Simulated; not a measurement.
Species: Sg2+. Configuration: [Rn] 5f14 6d3 7s1.

Method: scalar-relativistic Kohn-Sham, LDA (Slater exchange, VWN5 correlation), spin-polarised, spherical densities, finite nucleus; open shells are filled with parallel spins first (spin-orbit coupling, left out, can overturn this in heavy ions); Fermi nuclear charge, rms radius 5.97 fm (estimated from 0.836 A^(1/3) + 0.57 fm); hard spherical wall at 5 bohr; computed with a radial shooting solver on a logarithmic mesh with Libxc functionals.

Energy parts (eV):
| part | energy |
|---|---|
| total | -1100276.72 |
| kinetic | 1393296.31 |
| electron-nucleus | -2874857.51 |
| Hartree | 397473.51 |
| exchange-correlation | -16189.04 |

Orbitals (lengths in bohr, moments of r in powers of bohr; r(max) is where P^2 peaks; r(90%) holds 90 % of the orbital's charge):
| orbital | occ. | eigenvalue (eV) | <r^2> | r(max) | <r^4> | r(90%) |
|---|---|---|---|---|---|---|
| 1s up | 1 | -165599.5 | 0.0001704 | 0.006082 | 8.816e-08 | 0.0205 |
| 1s down | 1 | -165599.5 | 0.0001704 | 0.006082 | 8.816e-08 | 0.0205 |
| 2s up | 1 | -32839.33 | 0.002495 | 0.03816 | 0.00001115 | 0.0719 |
| 2s down | 1 | -32839.25 | 0.002495 | 0.03816 | 0.00001115 | 0.0719 |
| 2p up | 3 | -25614.76 | 0.002456 | 0.03433 | 0.00001217 | 0.0734 |
| 2p down | 3 | -25614.69 | 0.002456 | 0.03433 | 0.00001217 | 0.0734 |
| 3s up | 1 | -8669.304 | 0.01611 | 0.1095 | 0.0003935 | 0.175 |
| 3s down | 1 | -8669.267 | 0.01611 | 0.1095 | 0.0003935 | 0.175 |
| 3p up | 3 | -6724.024 | 0.01855 | 0.1162 | 0.0005385 | 0.189 |
| 3p down | 3 | -6723.988 | 0.01855 | 0.1162 | 0.0005385 | 0.189 |
| 3d up | 5 | -5397.341 | 0.01570 | 0.09576 | 0.0004272 | 0.179 |
| 3d down | 5 | -5397.286 | 0.01570 | 0.09576 | 0.0004272 | 0.179 |
| 4s up | 1 | -2403.074 | 0.07237 | 0.2425 | 0.007462 | 0.362 |
| 4s down | 1 | -2403.005 | 0.07237 | 0.2425 | 0.007461 | 0.362 |
| 4p up | 3 | -1771.778 | 0.08885 | 0.2668 | 0.01141 | 0.403 |
| 4p down | 3 | -1771.709 | 0.08885 | 0.2668 | 0.01141 | 0.403 |
| 4d up | 5 | -1266.572 | 0.09579 | 0.2693 | 0.01390 | 0.425 |
| 4d down | 5 | -1266.494 | 0.09579 | 0.2693 | 0.01390 | 0.425 |
| 4f up | 7 | -775.6290 | 0.08824 | 0.2281 | 0.01324 | 0.422 |
| 4f down | 7 | -775.5562 | 0.08823 | 0.2281 | 0.01324 | 0.422 |
| 5s up | 1 | -596.3796 | 0.2858 | 0.4872 | 0.1136 | 0.711 |
| 5s down | 1 | -596.2362 | 0.2858 | 0.4872 | 0.1136 | 0.711 |
| 5p up | 3 | -389.2605 | 0.3766 | 0.5514 | 0.2007 | 0.821 |
| 5p down | 3 | -389.1216 | 0.3766 | 0.5515 | 0.2006 | 0.821 |
| 5d up | 5 | -210.5826 | 0.4968 | 0.6104 | 0.3669 | 0.958 |
| 5d down | 5 | -210.4182 | 0.4963 | 0.6104 | 0.3657 | 0.957 |
| 6s up | 1 | -108.5851 | 1.306 | 0.9981 | 2.430 | 1.53 |
| 6s down | 1 | -107.8081 | 1.294 | 0.9963 | 2.377 | 1.52 |
| 6p up | 3 | -58.4664 | 2.103 | 1.219 | 6.547 | 1.97 |
| 6p down | 3 | -57.0007 | 2.063 | 1.213 | 6.287 | 1.95 |
| 5f up | 7 | -47.3615 | 0.8877 | 0.7040 | 1.469 | 1.34 |
| 5f down | 7 | -46.9308 | 0.8727 | 0.7034 | 1.400 | 1.33 |
| 7s up | 1 | -22.0107 | 6.847 | 2.355 | 61.43 | 3.47 |
| 6d up | 3 | -20.6297 | 4.540 | 1.693 | 30.85 | 2.97 |
| 7s down | 0 | -19.5590 | 6.971 | 2.362 | 63.75 | 3.51 |
| 6d down | 0 | -18.3017 | 4.513 | 1.666 | 30.87 | 2.98 |
| 7p up | 0 | -11.1579 | 9.062 | 2.931 | 102.2 | 3.88 |
| 7p down | 0 | -9.1418 | 9.263 | 2.969 | 106.1 | 3.92 |
| 6f up | 0 | 0.8863 | 9.402 | 3.004 | 108.5 | 3.95 |
| 6f down | 0 | 2.9740 | 9.667 | 3.081 | 113.9 | 3.99 |
| 7d up | 0 | 3.2785 | 10.30 | 3.532 | 138.5 | 4.16 |
| 7d down | 0 | 4.7538 | 10.44 | 3.557 | 141.6 | 4.18 |

The highest occupied level is 6d up at -20.630 eV. The electron density at the nucleus is 2.33e+07 e/bohr^3 (large components only).

The calculation behind this took 0.29 s of wall time on one thread (processor not recorded).
